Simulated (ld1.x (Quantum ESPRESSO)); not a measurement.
Pseudopotential generation for francium: PAW, PBEsol, scalar-relativistic.

Fr, PAW, made with ld1.x (Quantum ESPRESSO) 7.5 (PBEsol, scalar-relativistic). Core [Rn], reference 6d1 7s0 7p0. Waves: 7s (bound, empty): rcut 3.80, rcutus 4.15 bohr; 7s channel at 1.3 Ry: rcut 3.80, rcutus 4.15 bohr; 7p (bound, empty): rcut 3.40, rcutus 3.85 bohr; 7p channel at 0.45 Ry: rcut 3.40, rcutus 3.85 bohr; 6d (bound): rcut 3.30, rcutus 4.05 bohr; 6d channel at 4.45 Ry: rcut 3.30, rcutus 4.05 bohr. Local part: all-electron potential smoothed inside 3.10 bohr (lloc = -2). Core correction: Bessel-smoothed model core, default radius (core density twice the valence density). Augmentation charge: PSQ, inside the norm-conserving radii.

All-electron outer shells of the reference configuration (PBEsol, scalar-relativistic, ld1.x):

```
shell  level (eV)  outermost node (bohr)  outermost maximum (bohr)
   6s      -29.19                   0.88                      1.58
   6p      -12.90                   1.01                      1.93
   7s       -2.49                   2.11                      4.47
   7p       -0.97                   2.79                      7.65
   6d       -0.61                   1.29                      3.99
```

What does a ghost test show?

Ghost state, extra bound levels that the all-electron valence spectrum of the same l lacks: p at -16.5 eV (s not tested). A true bound ghost makes a file unfit for plane-wave use. The logarithmic derivative shows an extra or strongly shifted pseudo pole above the reference energy (s near 0.00 Ry).

Is the overlap operator S = 1 + Σ q|β⟩⟨β| positive definite (Bessel basis up to 400 Ry)?

No: its lowest eigenvalue is -0.276, in the s channel, so the generalised eigenproblem breaks down once the basis is large enough.

Test run stopped at test 1 of 4 (negative rho).

Its overlap operator is not positive definite in a basis up to 400 Ry (lowest eigenvalue s -0.28), so the file is unfit for use: the generalised eigenproblem breaks down once the basis is large enough, and its test numbers describe a broken file.

Run time: the calculation behind this took 1.4 s on one thread (processor not recorded).
